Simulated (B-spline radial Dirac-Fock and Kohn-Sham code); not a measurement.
## Po⁵⁰⁺: scattering cross sections and density moments

System: the Po⁵⁰⁺ ion, [Ar] 3d10 4s2 4p4.

Model: Dirac-Fock densities. Program: an atomic code on a B-spline grid.

- Sum of ⟨r⟩: 5.387 bohr
- Sum of ⟨r²⟩: 1.337 bohr²
- Sum of ⟨1/r⟩: 573.76 per bohr
- Langevin diamagnetic susceptibility: -1.06 × 10⁻⁶ cm³/mol
- Lamb shielding (α²/3)Σ⟨1/r⟩: 10180 ppm

Coherent scattering is the Thomson cross section weighted by f₀², without anomalous dispersion; incoherent scattering is Klein-Nishina weighted by S. The Lamb formula is the non-relativistic shielding expression. Electron correlation is left out. A dash stands where the photon energy is too low for the approximation behind that column; near and below the binding energies the other columns are rough too.

| hν (keV) | coherent (b) | incoherent (b) | incoherent per electron (b) |
| --- | --- | --- | --- |
| 2 | 763.3 | – | – |
| 8.0478 | 685.6 | – | – |
| 17.4793 | 494.0 | 3.713 | 0.109 |
| 20 | 447.6 | 4.332 | 0.127 |
| 30 | 307.4 | 6.367 | 0.187 |
| 50 | 162.8 | 8.972 | 0.264 |
| 200 | 18.05 | 11.60 | 0.341 |
| 1000 | 0.9065 | 7.013 | 0.206 |

Incoherent scattering overtakes coherent scattering between 200 and 1000 keV.

Values without a named source are computed, but for edge energies of neutral atoms, which are taken from tables.
